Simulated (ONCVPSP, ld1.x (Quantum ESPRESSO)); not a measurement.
## Hardness and transferability of assorted potentials

Generated with ld1.x 7.5 (TM, RRKJ, ultrasoft, PAW), atompaw 4.2 or ONCVPSP 4.0.1. The cutoff is in Ry: for ld1.x and atompaw files where the sum of valence levels is converged to 10 mRy in a Bessel basis, for ONCV files where the hardest occupied wave has 1 mHa per electron of residual kinetic energy. The error is the largest all-electron minus pseudo excitation energy over each file’s own test configurations (ionisations up to +4, promotions, holes and added fractions of an electron), all of which were solved. The labels leave out finer settings (local radius, basis sizes, second energies), which also bear on the numbers. Spin-polarised tests are not counted. The rows are a selection from randomly drawn settings: files with unsolved tests, undetermined cutoffs or missed reference levels are left out.

A true bound ghost makes a file unfit for plane-wave use even where its test errors are small: the radial tests pick states by their node count and pass the ghost by.

| element | potential | cutoff (Ry) | largest error (meV) | bound ghosts |
| --- | --- | --- | --- | --- |
| C | TM, PBE, non-relativistic, rc 1.14/2.45 (sp), local p, core correction yes, reference 2s2 2p2 | 35 | +1135 | none |
| Rb | ONCV, PBEsol, fully relativistic, rc 2.40/2.65/2.65 (spd), local smoothed, core correction yes, reference 4s2 4p6 5s1, qcut 5.6/5.6/3.4, projectors 2/2/2 | 18 | -11 | none |
| Ru | ONCV, LDA (Perdew-Zunger), scalar-relativistic, rc 1.80/1.25/2.30 (spd), local smoothed, core correction yes, reference 4s2 4p6 4d7 5s0.5, qcut 7/7.1/7, projectors 2/3/2 | 79 | +51 | none |
| Os | ONCV, PBE, scalar-relativistic, rc 1.80/1.70/2.60/0.50 (spdf), local smoothed, core correction yes, reference 4f14 5s2 5p6 5d6 6s2, qcut 5.1/7.1/5/19.1, projectors 2/2/1/3 | 2636 | -51 | s, p, d, f |
| Os | ONCV, PBE, scalar-relativistic, rc 1.40/1.85/2.00 (spd), local smoothed, core correction yes, reference 5s2 5p6 5d6 6s2, qcut 8.4/7.6/6.4, projectors 2/2/2 | 54 | -24 | none |
| Pt | ONCV, PBE, scalar-relativistic, rc 0.95/1.10/1.40/1.00 (spdf), local smoothed, core correction no, reference 4f14 5s2 5p6 5d7, qcut 5.7/8.2/6.8/16.4, projectors 2/1/2/2 | 257 | +18 | none |
| Po | ONCV, LDA (Perdew-Zunger), scalar-relativistic, rc 1.20/1.80/1.20 (spd), local d, core correction yes, reference 5s2 5p6 5d10 6s2 6p2, qcut 7.8/6.5/9, projectors 2/2/0 | 106 | -133 | p |

Question: Fill in the row for Cd: ONCV, PBE, scalar-relativistic, rc 1.20/1.10/1.10 (spd), local d, core correction yes, reference 4s2 4p6 4d10 5s2, qcut 7.5/7.1/9.3, projectors 3/2/0.

Answer: cutoff 208 Ry, largest error -7.9 meV, bound ghosts: none.

Question: Fill in the row for Sb: ONCV, PBEsol, scalar-relativistic, rc 1.55/1.40/1.60 (spd), local smoothed, core correction yes, reference 4s2 4p6 4d10 5s2 5p3, qcut 10.3/7.7/8.2, projectors 2/2/2.

Answer: cutoff 61 Ry, largest error -590 meV, bound ghosts: none.

Timing: 9 timed runs behind this took 1.6 to 9.9 s of wall time each (median 4.9 s), on one thread (processor not recorded).
